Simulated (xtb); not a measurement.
xtb input (GFN2-xTB):

```bash
xtb mol.xyz --gfn 2 --sp --chrg -1 --uhf 1
```
mol.xyz:
```
2

Pb    -0.00000000    -0.00000000    -0.17080970
O      0.00000000     0.00000000     1.75079948
```

End of the output:

```
         :::::::::::::::::::::::::::::::::::::::::::::::::::::
         ::                     SUMMARY                     ::
         :::::::::::::::::::::::::::::::::::::::::::::::::::::
         :: total energy              -6.413663863155 Eh    ::
         :: gradient norm              0.092484350692 Eh/a0 ::
         :: HOMO-LUMO gap              0.000000000000 eV    ::
         ::.................................................::
         :: SCC energy                -6.416224301027 Eh    ::
         :: -> isotropic ES            0.230847791035 Eh    ::
         :: -> anisotropic ES         -0.001910257790 Eh    ::
         :: -> anisotropic XC         -0.001541971292 Eh    ::
         :: -> dispersion             -0.000725790579 Eh    ::
         :: repulsion energy           0.002560437872 Eh    ::
         :: add. restraining           0.000000000000 Eh    ::
         :: total charge              -1.000000000000 e     ::
         :::::::::::::::::::::::::::::::::::::::::::::::::::::

           -------------------------------------------------
          |                Property Printout                |
           -------------------------------------------------

    * Orbital Energies and Occupations

         #    Occupation            Energy/Eh            Energy/eV
      -------------------------------------------------------------
         1        2.0000           -0.6536017             -17.7854
         2        2.0000           -0.2968704              -8.0783
         3        2.0000           -0.0884169              -2.4059
         4        2.0000           -0.0884169              -2.4059
         5        2.0000           -0.0732872              -1.9942
         6        0.5000            0.0366815               0.9982 (HOMO)
         7        0.5000            0.0366815               0.9982 (LUMO)
         8                          0.2298068               6.2534
      -------------------------------------------------------------
                  HL-Gap            0.0000000 Eh            0.0000 eV
             Fermi-level            0.0091893 Eh            0.2501 eV

     #   Z          covCN         q      C6AA      α(0)
     1  82 Pb       0.823    -0.158   558.829    52.344
     2   8 O        0.823    -0.842    32.901     7.689

 Mol. C6AA /au·bohr⁶  :        840.661749
 Mol. C8AA /au·bohr⁸  :     103206.160670
 Mol. α(0) /au        :         60.033436

Wiberg/Mayer (AO) data.
largest (>0.10) Wiberg bond orders for each atom

 ---------------------------------------------------------------------------
     #   Z sym  total        # sym  WBO       # sym  WBO       # sym  WBO
 ---------------------------------------------------------------------------
     1  82 Pb   1.607 --     2 O    1.607
     2   8 O    1.607 --     1 Pb   1.607
 ---------------------------------------------------------------------------
Note: The following floating-point exceptions are signalling: IEEE_UNDERFLOW_FLAG IEEE_DENORMAL
normal termination of xtb

Topologies differ in total number of bonds
Writing topology from bond orders to xtbtopo.mol

molecular dipole:
                 x           y           z       tot (Debye)
 q only:        0.000       0.000      -2.733
   full:        0.000       0.000      -3.050       7.753
molecular quadrupole (traceless):
                xx          xy          yy          xz          yz          zz
 q only:        4.614       0.000       4.614       0.000       0.000      -9.228
  q+dip:        5.178       0.000       5.178       0.000       0.000     -10.357
   full:        4.695      -0.000       4.695       0.000       0.000      -9.391

           -------------------------------------------------
          | TOTAL ENERGY               -6.413663863155 Eh   |
          | GRADIENT NORM               0.092484350692 Eh/α |
          | HOMO-LUMO GAP               0.000000000000 eV   |
           -------------------------------------------------

------------------------------------------------------------------------
------------------------------------------------------------------------
 total:
 SCF:
```
